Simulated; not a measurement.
Start from `CC(N)BF` and change one atom or group to get `CBC(C)N`.

PBE0-D4/def2-TZVP geometries, multiplicity 1. Each molecule was computed in one conformer, which needn't be the lowest.

```tsv
property	`CC(N)BF`
LUMO energy (PBE/def2-TZVPP) / eV	-1.60
HOMO–LUMO gap (PBE0/def2-TZVPP) / eV	6.35
LUMO energy (ωB97M-V/def2-TZVPP) / eV	1.33
HOMO–LUMO gap (PBE/def2-TZVPP) / eV	3.86
HOMO energy (PBE0/def2-TZVPP) / eV	-6.93
size of the dipole moment (B3LYP/def2-TZVPP) / D	1.70
```

Problem. What does the change do to each property? (Best estimate.)

Solution. Computed: 
```
                                        property  `CBC(C)N`  shift
               LUMO energy (PBE/def2-TZVPP) / eV      -1.73  -0.13
            HOMO–LUMO gap (PBE0/def2-TZVPP) / eV       6.01  -0.34
           LUMO energy (ωB97M-V/def2-TZVPP) / eV       1.18  -0.15
             HOMO–LUMO gap (PBE/def2-TZVPP) / eV       3.56  -0.30
              HOMO energy (PBE0/def2-TZVPP) / eV      -6.73   0.20
size of the dipole moment (B3LYP/def2-TZVPP) / D       1.23  -0.47
```

With PBE0 the HOMO rises by 0.20 eV and the LUMO falls by 0.15 eV, so the gap narrows by about 0.35 eV. PBE moves the HOMO by 0.17 eV and ωB97M-V by 0.19 eV. Dipoles are sizes alone; their direction can turn.

B3LYP here is the variant with VWN-RPA as its local correlation; programs differ in this.

Positive LUMOs are unbound, so they and the gaps depend on the basis.

Wall-clock times of runs on species here (12 to 15 atoms): PBE0-D4/def2-TZVPP single point (2 runs), 2.5 to 3.4 s each; wB97M-V/def2-TZVPP single point (2 runs), 9.5 to 14 s each; PBE0-D4/def2-TZVP relaxation (2 runs), 29 to 53 s each. They ran on 4 threads of Arm Neoverse V1. The hosts were shared, and the program was a development build.
